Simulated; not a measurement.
# One reagent, a row of partners

Four-centre ligand exchange: H₂S meets different compounds of Si. Each row is one chosen step, not always the lowest open to these reactants.

Gas-phase electronic energies, without zero-point energy, by CCSD(T) at an estimated basis limit (MP2 extrapolated from triple and quadruple zeta, plus CCSD(T) − MP2 in triple zeta); the program, def2-TZVPP and QZVPP, frozen cores, on PBE0-D4/def2-TZVP structures. Extrapolation: Hartree–Fock as exp(−7.88 √X), correlation as X^−2.97. All energies, in kJ/mol, count from the separated reactants, without counterpoise correction; the start and end structures are the complexes reached by relaxing down from the saddle, and deeper ones may exist. Brackets give SMILES, or, where every atom is bracketed, only which atoms are joined. Steps whose reference was doubtful or whose search ended elsewhere are left out.

| reactants | products | broken | formed | start structure | saddle | end structure | saddle by PBE0-D4/TZ |
| --- | --- | --- | --- | --- | --- | --- | --- |
| CH₆Si ([CH3][SiH3]) + H₂S | SiH₄S ([SiH3][SH]) + CH₄ | C–Si, H–S | C–H, S–Si | -7.5 | 230.7 | -66.0 | 205.4 |
| Si₂H₆ ([SiH3][SiH3]) + H₂S | SiH₄S ([SiH3][SH]) + SiH₄ | H–S, Si–Si | H–Si, S–Si | -6.4 | 210.3 | -59.1 | 184.8 |
| C₂H₉NSi (CN(C)[SiH3]) + H₂S | SiH₄S ([SiH3][SH]) + C₂H₇N (CNC) | H–S, N–Si | H–N, S–Si | -16.9 | 43.7 | -39.6 | 33.5 |
| SiNH₅ ([NH2][SiH3]) + H₂S | SiH₄S ([SiH3][SH]) + NH₃ | H–S, N–Si | H–N, S–Si | -11.2 | 79.7 | -29.2 | 59.3 |
| Si₂H₆O ([OH][SiH2][SiH3]) + H₂S | Si₂H₆S ([SiH3][SiH2][SH]) + H₂O | H–S, O–Si | H–O, S–Si | -10.8 | ? | 7.4 | 93.9 |
| CH₆OSi ([CH3][O][SiH3]) + H₂S | SiH₄S ([SiH3][SH]) + CH₄O ([CH3][OH]) | H–S, O–Si | H–O, S–Si | -13.4 | 112.0 | 16.9 | 90.8 |

(1) Fit a straight line of the saddle against the PBE0-D4 saddle to the 5 complete rows, and use it to predict the missing value.

(2) How do the PBE0-D4 saddles lie against the coupled-cluster estimate?

No T1 diagnostic of these runs exceeds 0.015.

For scale, one of the runs: CCSD(T)/def2-TZVPP, 331 basis functions, launched by `dft run in.yaml --threads 8 --pin off --events-out ev --progress --plain --max-ram 19148MiB`. The run took 6.9 min on 8 CPU threads of an Intel Xeon (shared host), with 14 GiB of host memory at its peak.

Answers

(1) Means: x̄ = 114.8, ȳ = 135.3. Σ(x − x̄)(y − ȳ) = 24990 and Σ(x − x̄)² = 23370, so the slope is 1.069 (correlation 1.00). For x = 93.9: y = 135.3 + 1.069 × (93.9 − (114.8)) = 113.0 kJ/mol. The calculation gives 116.4 kJ/mol, so the line misses by 3.4 kJ/mol.

Above its own start structure that saddle lies 127.2 kJ/mol.

(2) All lower, by 10.2 to 25.6 kJ/mol.
